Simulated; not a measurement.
Polarisabilities and homonuclear dispersion coefficients (atomic units). Code: a radial shooting solver on a logarithmic mesh with Libxc functionals. Model: scalar-relativistic Kohn-Sham, LDA (Slater exchange, Perdew-Wang correlation), spin-polarised, spherical densities, finite nucleus; open shells are filled with parallel spins first (spin-orbit coupling, left out, can overturn this in heavy ions); Fermi nuclear charge, rms radius of each element as measured or else 0.836 A^(1/3) + 0.57 fm. Response by self-consistent Sternheimer equations with the Hartree and adiabatic LDA kernel, the relativistic mass of each level held fixed and spin-orbit coupling left out. For heavy and open-shell atoms this level of theory can miss by tens of per cent. "Uncoupled" leaves out the induced potential. Quadrupole and octupole values are given only where no p, d or f shell is open.

[
 {"species": "Sm+", "configuration": "[Xe] 4f6 6s1", "alpha1 (bohr^3)": "75.16", "alpha1, uncoupled": "115.9", "alpha2 (bohr^5)": "-", "alpha3 (bohr^7)": "-", "C6": "662.8", "C8": "-", "recommended alpha1": "-"},
 {"species": "Cm", "configuration": "[Rn] 5f7 6d1 7s2", "alpha1 (bohr^3)": "127.2", "alpha1, uncoupled": "245.2", "alpha2 (bohr^5)": "-", "alpha3 (bohr^7)": "-", "C6": "1908", "C8": "-", "recommended alpha1": "144 +/- 25"},
 {"species": "I", "configuration": "[Kr] 4d10 5s2 5p5", "alpha1 (bohr^3)": "34.12", "alpha1, uncoupled": "55.19", "alpha2 (bohr^5)": "-", "alpha3 (bohr^7)": "-", "C6": "370.8", "C8": "-", "recommended alpha1": "32.9 +/- 1.3"},
 {"species": "Sb+", "configuration": "[Kr] 4d10 5s2 5p2", "alpha1 (bohr^3)": "24.65", "alpha1, uncoupled": "40.20", "alpha2 (bohr^5)": "-", "alpha3 (bohr^7)": "-", "C6": "201.9", "C8": "-", "recommended alpha1": "-"},
 {"species": "Pd3+", "configuration": "[Kr] 4d7", "alpha1 (bohr^3)": "4.505", "alpha1, uncoupled": "6.663", "alpha2 (bohr^5)": "-", "alpha3 (bohr^7)": "-", "C6": "20.67", "C8": "-", "recommended alpha1": "-"},
 {"species": "Hf", "configuration": "[Xe] 4f14 5d2 6s2", "alpha1 (bohr^3)": "94.82", "alpha1, uncoupled": "197.8", "alpha2 (bohr^5)": "-", "alpha3 (bohr^7)": "-", "C6": "1203", "C8": "-", "recommended alpha1": "103 +/- 6"},
 {"species": "Ca", "configuration": "[Ar] 4s2", "alpha1 (bohr^3)": "146.5", "alpha1, uncoupled": "271.8", "alpha2 (bohr^5)": "3204", "alpha3 (bohr^7)": "70860", "C6": "1953", "C8": "215900", "recommended alpha1": "160.8 +/- 4"},
 {"species": "No", "configuration": "[Rn] 5f14 7s2", "alpha1 (bohr^3)": "101.3", "alpha1, uncoupled": "175.0", "alpha2 (bohr^5)": "1920", "alpha3 (bohr^7)": "39820", "C6": "1337", "C8": "124000", "recommended alpha1": "110 +/- 6"}
]

Recommended values: Schwerdtfeger and Nagle, table of static dipole polarisabilities (2023 update), measured or computed.

Timing: 8 timed runs behind this needed 0.95 to 6.4 s of wall time each (median 2.7 s), on one thread (processor not recorded).
